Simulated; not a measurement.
Consider the ligand exchange at the Si–Br bond: `CO[SiH](O)Br` + H₂S → `CO[SiH](O)S` + HBr.

Program: an electronic-structure code. Geometries: PBE0-D4/def2-TZVP. ΔE: electronic, gas phase. CCSD(T)/CBS adds triple-zeta CCSD(T) − MP2 to the extrapolated MP2 energy (def2 sets, frozen cores). This one scheme is used for every species. DFT in def2-TZVPP. For Br outer-core shells are correlated without core-valence functions, which leaves a few kJ/mol of doubt a bond. Scalar relativity is left out up to krypton. One conformer a species, not always the lowest.

```json
{"level": "ωB97M-V", "ΔE (eV)": "0.45"}
{"level": "B2PLYP", "ΔE (eV)": "0.45"}
```

(1) What does CCSD(T)/CBS give? (Best estimate.)

Largest T1 diagnostic among the species: 0.011.

Answers

(1) The calculation gave: +0.46 eV. The listed levels differ from it by -0.01, -0.01 eV.

In def2-TZVPP, CCSD(T) changes the Hartree–Fock value by −0.09 eV (the triples alone add −0.01 eV) and MP2 changes it by −0.07 eV.

CCSD(T)/CBS has its own doubt, a few kJ/mol and more with outer-core shells, so smaller differences from it don't rank the levels.

Wall times of runs on species here: PBE0-D4/def2-TZVP relaxation (4 runs), 0.6 s to 2.1 min each. They ran on 2 to 4 threads of AMD EPYC 7R13 or Arm Neoverse V1 (where recorded), plus one NVIDIA H100 GPU for one of the runs. Some shared hosts and GPUs; development build.
